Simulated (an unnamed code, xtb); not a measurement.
C4H9BNP: which of two isomers lies lower

We compare I, `C=CC[B@@H-]([PH3+])C#N`, a singlet, with II, `C=C=CCNBP`, a singlet. Both are isolated molecules in the gas phase, relaxed with B3LYP-D3(BJ)/def2-SVP, each in the lowest conformer that the search found.

Task: Estimate which is lower in electronic energy at CCSD(T)/def2-SVP + ΔMP2/def2-TZVPP, and by roughly how much.

Result: The CCSD(T)/def2-SVP + ΔMP2/def2-TZVPP calculation puts structure I lower, by 5.7 kcal/mol.

The same difference at several levels:

```csv
level,geometry,E(II) − E(I) (kcal/mol),departure from the last row (kcal/mol),"job, with rough time for the two"
GFN2-xTB,GFN2-xTB,−20.4,−26.1,optimisation
HF/STO-3G,GFN2-xTB,+6.4,+0.8,"single point, 0.38 s"
r2SCAN-D4/def2-SVP,GFN2-xTB,−4.9,−10.6,"single point, 4.3 s"
B3LYP-D3(BJ)/def2-SVP,B3LYP-D3(BJ)/def2-SVP,−2.2,−7.8,"optimisation, 81 s"
HF/def2-SVP,B3LYP-D3(BJ)/def2-SVP,−0.6,−6.3,part of the CCSD(T) run
MP2/def2-SVP,B3LYP-D3(BJ)/def2-SVP,+9.1,+3.4,part of the CCSD(T) run
CCSD(T)/def2-SVP,B3LYP-D3(BJ)/def2-SVP,+4.4,−1.2,single point
CCSD(T)/def2-SVP + ΔMP2/def2-TZVPP,B3LYP-D3(BJ)/def2-SVP,+5.7,,"single point, 83 s"
```

As drawn, II has 1 C=C, 1 C–N, 1 B–N, 1 N–H in place of 2 C–B, 1 C≡N, 1 P–H.

GFN2-xTB, r2SCAN-D4/def2-SVP, B3LYP-D3(BJ)/def2-SVP, HF/def2-SVP put the two in the other order. The largest departure from CCSD(T)/def2-SVP + ΔMP2/def2-TZVPP is that of GFN2-xTB, 26.1 kcal/mol. The last row adds to CCSD(T) the change of the MP2 difference between the two basis sets, here +1.2 kcal/mol.

With thermal terms from frequencies at re-optimised GFN2-xTB minima (ideal gas, soft modes damped towards free rotors, one conformer each, 298.15 K, 1 atm): the zero-point term adds +1.8 kcal/mol; ΔH is +7.3 and ΔG +7.5 kcal/mol.

The correlated steps freeze 11 core orbitals. Mirror images aren't counted in ΔG. Programs: unnamed code, xtb 6.7.1; the last row on 4 threads of Arm Neoverse V1 on a shared host.

Wall time of the runs with 16 atoms in the input: unnamed code (10 runs), 0.18 to 44 s each. They ran on 4 threads of Arm Neoverse V1. Each time covers all that its run computed. The machines were shared with other jobs. The unnamed code was a development build.
